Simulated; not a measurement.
`Cl[Si]1(Cl)CC1` + HBr → `Cl[Si]1(Br)CC1` + HCl  (ligand exchange at the Si–Cl bond)

Isolated molecules relaxed with PBE0-D4/def2-TZVP; ΔE leaves out vibrations. CBS: MP2 limit from def2 TZ/QZ plus the TZ coupled-cluster correction, frozen cores. This one scheme is used for every species. Functionals use def2-TZVPP. B3LYP here is the variant with VWN-RPA as its local correlation; programs differ in this. For Br outer-core shells are correlated without core-valence functions, which leaves a few kJ/mol of doubt a bond. Scalar relativity is left out up to krypton.

```json
{"level": "PBE-D4", "ΔE (kJ/mol)": "1.4", "difference from CCSD(T)/CBS": "1.6"}
{"level": "r2SCAN-D4", "ΔE (kJ/mol)": "3.1", "difference from CCSD(T)/CBS": "3.3"}
{"level": "PBE0-D4", "ΔE (kJ/mol)": "1.0", "difference from CCSD(T)/CBS": "1.2"}
{"level": "B3LYP-D4", "ΔE (kJ/mol)": "3.3", "difference from CCSD(T)/CBS": "3.5"}
{"level": "ωB97X-V", "ΔE (kJ/mol)": "3.6", "difference from CCSD(T)/CBS": "3.8"}
{"level": "ωB97M-V", "ΔE (kJ/mol)": "3.5", "difference from CCSD(T)/CBS": "3.7"}
{"level": "B2PLYP", "ΔE (kJ/mol)": "3.4", "difference from CCSD(T)/CBS": "3.6"}
{"level": "PBE", "ΔE (kJ/mol)": "2.3", "difference from CCSD(T)/CBS": "2.5"}
{"level": "r2SCAN", "ΔE (kJ/mol)": "3.3", "difference from CCSD(T)/CBS": "3.5"}
{"level": "PBE0", "ΔE (kJ/mol)": "1.9", "difference from CCSD(T)/CBS": "2.1"}
{"level": "B3LYP", "ΔE (kJ/mol)": "4.9", "difference from CCSD(T)/CBS": "5.1"}
{"level": "HF/def2-TZVPP", "ΔE (kJ/mol)": "5.0", "difference from CCSD(T)/CBS": "5.2"}
{"level": "MP2/def2-TZVPP", "ΔE (kJ/mol)": "-0.2", "difference from CCSD(T)/CBS": "0.0"}
{"level": "SCS-MP2/def2-TZVPP", "ΔE (kJ/mol)": "1.3", "difference from CCSD(T)/CBS": "1.5"}
{"level": "CCSD/def2-TZVPP", "ΔE (kJ/mol)": "2.0", "difference from CCSD(T)/CBS": "2.2"}
{"level": "CCSD(T)/def2-TZVPP", "ΔE (kJ/mol)": "1.6", "difference from CCSD(T)/CBS": "1.8"}
{"level": "HF/def2-QZVPP", "ΔE (kJ/mol)": "5.4", "difference from CCSD(T)/CBS": "5.6"}
{"level": "MP2/def2-QZVPP", "ΔE (kJ/mol)": "-1.1", "difference from CCSD(T)/CBS": "-0.9"}
{"level": "SCS-MP2/def2-QZVPP", "ΔE (kJ/mol)": "0.8", "difference from CCSD(T)/CBS": "1.0"}
{"level": "HF/CBS(def2)", "ΔE (kJ/mol)": "5.5", "difference from CCSD(T)/CBS": "5.7"}
{"level": "MP2/CBS(def2)", "ΔE (kJ/mol)": "-2.0", "difference from CCSD(T)/CBS": "-1.8"}
{"level": "CCSD/CBS(def2)", "ΔE (kJ/mol)": "0.2", "difference from CCSD(T)/CBS": "0.4"}
{"level": "CCSD(T)/CBS", "ΔE (kJ/mol)": "-0.2", "difference from CCSD(T)/CBS": "0"}
```

Largest T1 diagnostic among the species: 0.009.

In def2-TZVPP, CCSD(T) changes the Hartree–Fock value by −3.4 kJ/mol (the triples alone add −0.4 kJ/mol) and MP2 changes it by −5.2 kJ/mol.

CCSD(T)/CBS has its own doubt, a few kJ/mol and more with outer-core shells, so smaller differences from it don't rank the levels.

Wall times of runs on species here (2 to 9 atoms): B97M-V/def2-TZVPP single point (3 runs), 0.7 to 11 s each; PBE0-D4/def2-TZVPP single point (4 runs), 0.2 to 4.1 s each; B3LYP-D4/def2-TZVPP single point (4 runs), 0.25 to 6.5 s each; wB97X-V/def2-TZVPP single point (4 runs), 0.6 to 10 s each; PBE0-D4/def2-TZVP relaxation (4 runs), 0.65 to 32 s each; CCSD(T)/def2-TZVPP single point (4 runs), 0.25 s to 3.3 min each. They ran on 2 to 4 threads of AMD EPYC 7R13 or Arm Neoverse V1 (where recorded). Some hosts were shared, so the times are rough. The program was a development build.
